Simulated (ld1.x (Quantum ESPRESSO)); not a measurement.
Values are calculated unless marked as measured or tabulated.
Hardness and transferability of assorted potentials

Generated with ld1.x 7.5 (TM, RRKJ, ultrasoft, PAW), atompaw 4.2 or ONCVPSP 4.0.1. The cutoff is in Ry: for ld1.x and atompaw files where the sum of valence levels is converged to 10 mRy in a Bessel basis, for ONCV files where the hardest occupied wave has 1 mHa per electron of residual kinetic energy. The error is the largest all-electron minus pseudo excitation energy over each file’s own four to seven test configurations (ionisations up to +4, promotions, holes and added fractions of an electron), all of which were solved. The labels leave out finer settings (local radius, basis sizes, second energies), which also bear on the numbers. Spin-polarised tests are not counted. The rows are a selection from randomly drawn settings: files with unsolved tests, undetermined cutoffs or missed reference levels are left out.

```csv
element,potential,cutoff (Ry),largest error (meV),bound ghosts
Be,"ultrasoft, PBE, scalar-relativistic, rc 1.50/4.25/4.40 (spd), local smoothed, core correction no, reference 2s1.5 2p0.5",10,+41,none
V,"TM semilocal, PBE, scalar-relativistic, rc 1.25/0.90/2.20 (spd), local s, core correction yes, reference 3s2 3p6 3d3 4s0 4p0",100,+932,none
Br,"ultrasoft, PBE, fully relativistic, rc 1.50/1.70/1.80 (spd), local smoothed, core correction yes, reference 4s2 4p5",18,-172,none
Rb,"TM semilocal, PBE, scalar-relativistic, rc 2.25/1.70/2.80 (spd), local s, core correction no, reference 4s2 4p6 4d0 5s0 5p0",35,+745,none
Cd,"PAW, LDA (PZ), scalar-relativistic, rc 1.25/1.95/1.20 (spd), local smoothed, core correction yes, reference 4s2 4p6 4d10 5s1 5p1",80,-11,none
Es,"TM, LDA (PZ), fully relativistic, rc 3.10/4.20/2.25 (spd), local p, core correction yes, reference 6d1 7s2 7p0",10,-2149,none
```

Fill in the row for Mo: ultrasoft, LDA (PZ), fully relativistic, rc 3.25/3.40/1.60/2.85 (spdf), local smoothed, core correction yes, reference 4d5 5s0.75 5p0.25.

cutoff 40 Ry, largest error -66 meV, bound ghosts: none.

Fill in the row for In: TM, PW91, scalar-relativistic, rc 2.25/2.70/1.55 (spd), local s, core correction yes, reference 4d10 5s1.75 5p1.25.

cutoff 80 Ry, largest error -250 meV, bound ghosts: none.

Cost: 8 timed runs behind this took 1.2 to 5.3 s of wall time each (median 2.7 s), on one thread (processor not recorded).
